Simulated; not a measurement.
Species: the selenium ion Se4+. Configuration: [Ne] 3s2 3p5 3d10 4s2 4d1 (not the ground configuration). Calculated with a radial shooting solver on a logarithmic mesh with Libxc functionals: Dirac Kohn-Sham, BLYP, spin-unpolarised, spherical densities, finite nucleus; open shells fill j = l - 1/2 first; Fermi nuclear charge, rms radius 4.14 fm.

Normalised radial functions P(r) = r R(r) (large component), r in bohr:

r,3p1/2,3p3/2,4d3/2
0.005701,0.0180,0.0137,0.0000
0.007483,0.0285,0.0227,0.0001
0.009744,0.0444,0.0369,0.0002
0.01279,0.0698,0.0602,0.0004
0.01679,0.1088,0.0965,0.0009
0.02204,0.1668,0.1514,0.0018
0.02892,0.2497,0.2309,0.0038
0.03766,0.3573,0.3359,0.0075
0.04943,0.4933,0.4706,0.0149
0.06489,0.6374,0.6165,0.0284
0.08517,0.7489,0.7348,0.0522
0.1109,0.7620,0.7604,0.0894
0.1456,0.5982,0.6145,0.1456
0.1911,0.2021,0.2370,0.2181
0.2508,-0.3870,-0.3406,0.2942
0.3292,-0.9982,-0.9552,0.3470
0.4286,-1.3778,-1.3529,0.3410
0.5626,-1.3823,-1.3826,0.2443
0.7385,-1.0437,-1.0620,0.0473
0.9694,-0.5890,-0.6106,-0.2250
1.262,-0.2461,-0.2605,-0.5010
1.657,-0.0672,-0.0730,-0.7008
2.175,-0.0110,-0.0123,-0.7195
2.854,-0.0009,-0.0011,-0.5459
3.747,0.0000,0.0000,-0.2905
4.879,0.0000,0.0000,-0.1019
6.404,0.0000,0.0000,-0.0195

3p1/2: eigenvalue -225.09 eV, 1 radial node at r = 0.211 bohr, <r> = 0.575 bohr, 90 % of the charge inside 0.877 bohr. 3p3/2: eigenvalue -219.04 eV, 1 radial node at r = 0.215 bohr, <r> = 0.585 bohr, 90 % of the charge inside 0.891 bohr. 4d3/2: eigenvalue -32.700 eV, 1 radial node at r = 0.778 bohr, <r> = 2.22 bohr, 90 % of the charge inside 3.31 bohr.

The run behind this took 0.13 s of wall time on one thread (processor not recorded).
